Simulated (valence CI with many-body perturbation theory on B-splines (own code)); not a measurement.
# Energy levels of Rn36+

Computed by configuration interaction combined with many-body perturbation theory (CI+MBPT): four valence electrons over a frozen Dirac-Fock core [Kr] 4d10, a basis of 7 s, 7 p, 7 d, 7 f, 4 g, 2 h functions for each j, with the one-electron correlation potential Σ1, the two-electron term Σ2, the three-electron term Σ3, Breit, model QED; selected CI, second order for the rest, scaled by the run's own slope (own B-spline code, finite nucleus).

No measured spectrum was set against this ion. As an estimate, large intervals hold to a few tenths of a per cent, small ones and those within an open d or f shell to about a per cent. Excitations out of the core, of the other parity, are not computed and may begin above about 218 eV (a cautious bound); beyond it only levels of the ground parity were kept, without lifetimes.

Levels 1 to 45 of 123, with energies above the lowest level, (4f5/2^4) J=4. "Leading %" is the weight of the configuration and term that name the level; weights of strongly mixed levels are sums over their largest components and can fall short. In the jj column 3d3/2^4 stands for four electrons in 3d with j = 3/2. Lifetimes count E1, E2, E3, M1 and M2 decay at the calculated energies, and are blank where another channel may lead or the interval is too uncertain; long ones can be off by a factor of two.

```
No.  Configuration  Term   J  E (cm⁻¹)  Leading %  Lifetime              Leading jj
  1            4f⁴    ⁵I   4       0.0         57                    4f5/2^4 (83 %)
  2            4f⁴    ³F   2     42484         33    30.0 s          4f5/2^4 (95 %)
  3            4f⁴    ⁵I   5     51603         80    163 μs    4f5/2^3 4f7/2 (90 %)
  4            4f⁴    ⁵I   6     79747         57   1.08 ms    4f5/2^3 4f7/2 (71 %)
  5            4f⁴    ⁵I   4     80746         25    146 μs    4f5/2^3 4f7/2 (80 %)
  6            4f⁴    ⁵F   1     85160         68    483 μs    4f5/2^3 4f7/2 (96 %)
  7            4f⁴    ³K   7     91697         38   22.1 ms    4f5/2^3 4f7/2 (82 %)
  8            4f⁴    ⁵F   3     96171         38    387 μs    4f5/2^3 4f7/2 (95 %)
  9            4f⁴    ⁵G   2     98951         46    394 μs    4f5/2^3 4f7/2 (94 %)
 10            4f⁴    ³K   8     99316         29    168 ms    4f5/2^3 4f7/2 (89 %)
 11            4f⁴    ⁵G   3    103260         47    150 μs    4f5/2^3 4f7/2 (97 %)
 12            4f⁴    ⁵S   2    107880         33    773 μs    4f5/2^3 4f7/2 (85 %)
 13            4f⁴    ³P   0    118680         51    236 ms          4f5/2^4 (89 %)
 14            4f⁴    ³G   5    122360         29    419 μs    4f5/2^3 4f7/2 (79 %)
 15            4f⁴    ³K   6    131730         52   71.8 μs  4f5/2^2 4f7/2^2 (79 %)
 16            4f⁴    ⁵F   4    138640         46    294 μs    4f5/2^3 4f7/2 (52 %)
 17            4f⁴    ⁵I   7    143450         51    127 μs  4f5/2^2 4f7/2^2 (71 %)
 18            4f⁴    ⁵I   8    152910         40    171 μs  4f5/2^2 4f7/2^2 (76 %)
 19            4f⁴    ⁵G   4    160780         50   65.0 μs  4f5/2^2 4f7/2^2 (83 %)
 20            4f⁴    ⁵D   1    162500         73    277 μs    4f5/2^3 4f7/2 (91 %)
 21            4f⁴    ⁵F   2    164780         41   84.4 μs  4f5/2^2 4f7/2^2 (88 %)
 22            4f⁴    ³F   4    165340         28    208 μs    4f5/2^3 4f7/2 (66 %)
 23            4f⁴    ³G   3    166940         46   86.1 μs  4f5/2^2 4f7/2^2 (95 %)
 24            4f⁴    ⁵G   5    168220         32    121 μs  4f5/2^2 4f7/2^2 (64 %)
 25            4f⁴    ⁵F   5    171120         40    177 μs  4f5/2^2 4f7/2^2 (65 %)
 26            4f⁴    ³F   2    171360         30    112 μs  4f5/2^2 4f7/2^2 (80 %)
 27            4f⁴    ³P   1    174720         64    113 μs  4f5/2^2 4f7/2^2 (93 %)
 28            4f⁴    ³H   6    175870         35    612 μs    4f5/2^3 4f7/2 (62 %)
 29            4f⁴    ⁵D   3    178480         31    307 μs  4f5/2^2 4f7/2^2 (66 %)
 30            4f⁴    ³M   9    181850         69    176 μs  4f5/2^2 4f7/2^2 (99 %)
 31            4f⁴    ³L   8    182420         65    297 μs  4f5/2^2 4f7/2^2 (95 %)
 32            4f⁴    ³F   4    187250         49    138 μs  4f5/2^2 4f7/2^2 (83 %)
 33            4f⁴    ³P   0    187450         92    355 μs  4f5/2^2 4f7/2^2 (97 %)
 34            4f⁴    ³H   5    187620         49    158 μs  4f5/2^2 4f7/2^2 (75 %)
 35            4f⁴    ⁵D   2    190140         26   78.8 μs  4f5/2^2 4f7/2^2 (79 %)
 36            4f⁴    ³I   6    193180         58    224 μs  4f5/2^2 4f7/2^2 (91 %)
 37            4f⁴    ⁵D   2    194330         32    137 μs  4f5/2^2 4f7/2^2 (67 %)
 38            4f⁴    ³I   7    202080         52    193 μs  4f5/2^2 4f7/2^2 (89 %)
 39            4f⁴    ³F   3    209410         34    273 μs  4f5/2^2 4f7/2^2 (63 %)
 40            4f⁴    ³H   6    209420         49    166 μs  4f5/2^2 4f7/2^2 (63 %)
 41            4f⁴    ³M  10    212970         65   3.07 ms  4f5/2^2 4f7/2^2 (87 %)
 42            4f⁴    ³K   7    214080         61   49.7 μs    4f5/2 4f7/2^3 (84 %)
 43            4f⁴    ³H   4    217540         29    105 μs  4f5/2^2 4f7/2^2 (72 %)
 44            4f⁴    ³K   6    221560         43    188 μs  4f5/2^2 4f7/2^2 (66 %)
 45            4f⁴    ⁵I   8    222200         36   67.5 μs    4f5/2 4f7/2^3 (72 %)
```

Where two levels of one J and parity lie close, their mixing, g and order are uncertain.

The ionisation energy to 4f³ ⁴I°9/2 of the next ion comes out as 1507.8 eV (NIST: 1520 ± 80 eV (theoretical)). All 123 levels together are meant to be complete up to 1755300 cm⁻¹.

Time and hardware: the calculation behind this took 3.6 min of wall time on one thread of Intel Xeon at 2.3 GHz. The host was shared with other jobs, which can slow a run.
